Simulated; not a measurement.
`[CH3][Nb](=[NH])([NH2])[F]` + H₂O → `[NH]=[Nb]([NH2])([OH])[F]` + CH₄  (formal hydrolysis of the Nb–C bond)

Gas-phase electronic energies from the program, PBE0-D4/def2-TZVP geometries. CCSD(T)/CBS adds triple-zeta CCSD(T) − MP2 to the extrapolated MP2 energy (def2 sets, frozen cores). This one scheme is used for every species. Elements past krypton have def2 core potentials. For Nb outer-core shells are correlated without core-valence functions, which leaves a few kJ/mol of doubt a bond. One conformer a species, not always the lowest.

| species | CCSD(T)/CBS(def2) energy (Eh) |
| --- | --- |
| `[CH3][Nb](=[NH])([NH2])[F]` | -307.89909 |
| H₂O | -76.37941 |
| `[NH]=[Nb]([NH2])([OH])[F]` | -343.87172 |
| CH₄ | -40.46206 |

Task: Work out ΔE.

Result: ΔE = (-343.87172) + (-40.46206) − (-307.89909) − (-76.37941) = -0.05528 Eh = -34.7 kcal/mol.

Largest T1 diagnostic among the species: 0.020, so the coupled-cluster value is less sure than usual.

From r2SCAN to r2SCAN0 (25 % exact exchange), in def2-TZVPP and without D4, ΔE moves by +1.0 kcal/mol. In def2-TZVPP, CCSD(T) changes the Hartree–Fock value by +3.9 kcal/mol (the triples alone add +0.1 kcal/mol) and MP2 changes it by +3.8 kcal/mol.

Wall-clock times of runs on species here (3 to 11 atoms): PBE0-D4/def2-TZVPP single point (4 runs), 0.2 to 3.4 s each; CCSD(T)/def2-TZVPP single point (4 runs), 0.3 s to 6.6 min each. They ran on 2 to 4 threads of Arm Neoverse V1 (where recorded). Some hosts were shared, and the program was a development build.
